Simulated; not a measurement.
Values are calculated unless marked as measured or tabulated.
Sm I, 62 electrons, occupied as [Xe] 4f6 6s2. Level of theory: Dirac Kohn-Sham, exchange-only LDA, spin-unpolarised, spherical densities, point nucleus; open shells fill j = l - 1/2 first (a radial shooting solver on a logarithmic mesh with Libxc functionals).

Unscreened Slater integrals over Kohn-Sham orbitals (hartree). Large and small components are both included. Empty in this configuration: 4f7/2.

integral,value
"F0(4f5/2,4f5/2)",0.93920
"F2(4f5/2,4f5/2)",0.42681
"F4(4f5/2,4f5/2)",0.26430
"F0(4f5/2,6s1/2)",0.26889
"G3(4f5/2,6s1/2)",0.010741
"F0(4f5/2,5p3/2)",0.62428
"F2(4f5/2,5p3/2)",0.22133
"G2(4f5/2,5p3/2)",0.12822
"G4(4f5/2,5p3/2)",0.095648
"F0(4f5/2,5p1/2)",0.65464
"G2(4f5/2,5p1/2)",0.14554
"F0(4f5/2,4f7/2)",0.92980
"F2(4f5/2,4f7/2)",0.42173
"F4(4f5/2,4f7/2)",0.26102
"G2(4f5/2,4f7/2)",0.42097
"G4(4f5/2,4f7/2)",0.26057
"G6(4f5/2,4f7/2)",0.18651
"F0(6s1/2,6s1/2)",0.20570
"F0(6s1/2,5p3/2)",0.25957
"G1(6s1/2,5p3/2)",0.019109
"F0(6s1/2,5p1/2)",0.26101
"G1(6s1/2,5p1/2)",0.015707
"F0(6s1/2,4f7/2)",0.26846
"G3(6s1/2,4f7/2)",0.011319
"F0(5p3/2,5p3/2)",0.53012
"F2(5p3/2,5p3/2)",0.28338
"F0(5p3/2,5p1/2)",0.54587
"G2(5p3/2,5p1/2)",0.28925
"F0(5p3/2,4f7/2)",0.62089
"F2(5p3/2,4f7/2)",0.22213
"G2(5p3/2,4f7/2)",0.13059
"G4(5p3/2,4f7/2)",0.097054
"F0(5p1/2,5p1/2)",0.56350
"F0(5p1/2,4f7/2)",0.65085
"G4(5p1/2,4f7/2)",0.10912
"F0(4f7/2,4f7/2)",0.92057
"F2(4f7/2,4f7/2)",0.41680
"F4(4f7/2,4f7/2)",0.25785
"F6(4f7/2,4f7/2)",0.18452

Run time: the calculation behind this took 0.25 s of wall time on one thread (processor not recorded).
